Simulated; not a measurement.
Reactions of `C#CCCCCCCC`.

Calculated with an electronic-structure code (gas phase, PBE0-D4/def2-TZVP geometries, no zero-point term in ΔE). CCSD(T)/CBS is the MP2 limit (def2-TZVPP, def2-QZVPP) plus CCSD(T) − MP2 in def2-TZVPP, frozen cores. This one scheme is used for every species, atoms too. Functionals use def2-TZVPP. Open shells (•) are unrestricted, without spin–orbit coupling. Spin–orbit coupling would lower the free atoms: a little for C. def2 core potentials past Kr. For Sn outer-core shells are correlated without core-valence functions, so the limit isn't a true one: a few kJ/mol of doubt a bond, and 10 to 20 or more in all where bonds break to atoms. One conformer a species, not always the lowest.

| reaction | ωB97X-V (kcal/mol) | PBE-D4 (kcal/mol) | MP2/CBS(def2) (kcal/mol) | CCSD(T)/CBS(def2) (kcal/mol) |
| --- | --- | --- | --- | --- |
| `C#CCCCCCCC` + HCl → `C#CCCCl` + `CCCCC` | 4.4 | 3.6 | 5.3 | 5.2 |
| `C#CCCCCCCC` + NH₃ → `C#CCCN` + `CCCCC` | 7.6 | 7.5 | 9.9 | 9.0 |
| `C#CCCCCCCC` → 9 C• + 16 H• | 2470.7 | 2521.9 | 2500.2 | 2468.4 |
| `C#CCCCCCCC` + H₂S → `CCCCCCCS` + `C#C` | 8.3 | 8.6 | 7.8 | 7.6 |
| `C#CCCCCCCC` + H₂ → `CCCCC` + `C#CCC` | -14.4 | -14.2 | -12.6 | -13.7 |
| `C#CCCCCCCC` + HCl → `CCCCl` + `C#CCCCC` | 2.5 | 1.6 | 3.1 | 3.3 |
| `C#CCCCCCCC` + H₂ → `CCCCCC` + `C#CC` | -14.3 | -14.0 | -12.4 | -13.5 |
| `C#CCCCCCCC` + `NC=O` → `CCCC(N)=O` + `C#CCCCC` | -7.0 | -6.5 | -6.2 | -6.5 |
| `C#CCCCCCCC` + CH₄ → `C#CCCCC` + `CCCC` | 1.1 | 1.0 | 1.7 | 1.4 |
| `C#CCCCCCCC` + `[NH2][SnH2][OH]` → `C#C[O][SnH2][NH2]` + `CCCCCCC` | 6.8 | 4.9 | 10.7 | 9.7 |

Largest T1 diagnostic: 0.016, for `NC=O`.

Wall-clock times of runs on species here (2 to 25 atoms): PBE0-D4/def2-TZVPP single point (22 runs), 0.05 to 8.5 s each on 2 to 4 threads, plus one NVIDIA H100 GPU for 7 of the runs; PBE0-D4/def2-TZVP relaxation (22 runs), 0.15 to 95 s each on 2 to 4 threads, plus one NVIDIA H100 GPU for 7 of the runs. They ran on various AMD EPYC and Arm Neoverse processors (where recorded). Some hosts and some GPUs were shared, so the times are rough. The program was a development build.
